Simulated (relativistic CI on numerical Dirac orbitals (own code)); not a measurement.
## Fl99+: q coefficients and field-shift factors

Calculated at this level of theory: Dirac-Coulomb-Breit CI, orbitals from a KLI potential per configuration, derivatives by finite differences, unscaled Slater integrals, QED left out (own radial code, finite nucleus).

Configuration list (outside the closed core [Ne]): 3s²3p³, 3s²3p²3d, 3s3p⁴, 3s²3p3d², 3p⁵, 3s3p³3d, 3p³3d², 3s3p²3d². Levels of other configurations are missing.

With x = (α/α₀)² − 1 an excitation energy changes as ω = ω₀ + qx; K = 2q/ω₀ is the relative enhancement. Terms are leading LS components, so labels can repeat. The field-shift factor is F = δν/δ⟨r²⟩ for the transition from the lowest level.

Lowest level 3s²3p³ ²P°3/2.

```
         Level  ω₀ (cm⁻¹)   q (cm⁻¹)      K  F (GHz/fm²)
3s²3p²3d ²D3/2    3315559     419500  0.253         1200
3s²3p²3d ²D5/2    8256755  5.465e+06   1.32         2690
 3s²3p³ ⁴S°3/2   26512996  4.896e+07   3.69      -107000
 3s²3p³ ²D°5/2   26642374  4.888e+07   3.67      -107000
 3s²3p³ ²P°1/2   26878403  4.895e+07   3.64      -107000
   3s3p⁴ ⁴P5/2   29428278  4.872e+07   3.31      -411000
3s²3p²3d ⁴F3/2   29664102  4.911e+07   3.31      -202000
3s²3p²3d ⁴F5/2   29735412   4.92e+07   3.31      -120000
3s²3p²3d ⁴D1/2   29772713  4.917e+07    3.3      -167000
3s²3p²3d ²D3/2   29861349  4.906e+07   3.29      -207000
   3s3p⁴ ²S1/2   29862342  4.897e+07   3.28      -297000
3s²3p²3d ²G7/2   29878018  4.918e+07   3.29      -105000
3s²3p²3d ²D5/2   30408425  4.943e+07   3.25      -123000
```

At this charge energies of transitions that change n are usually good to better than 1 %, and those within a shell (Δn = 0) to a few per cent.
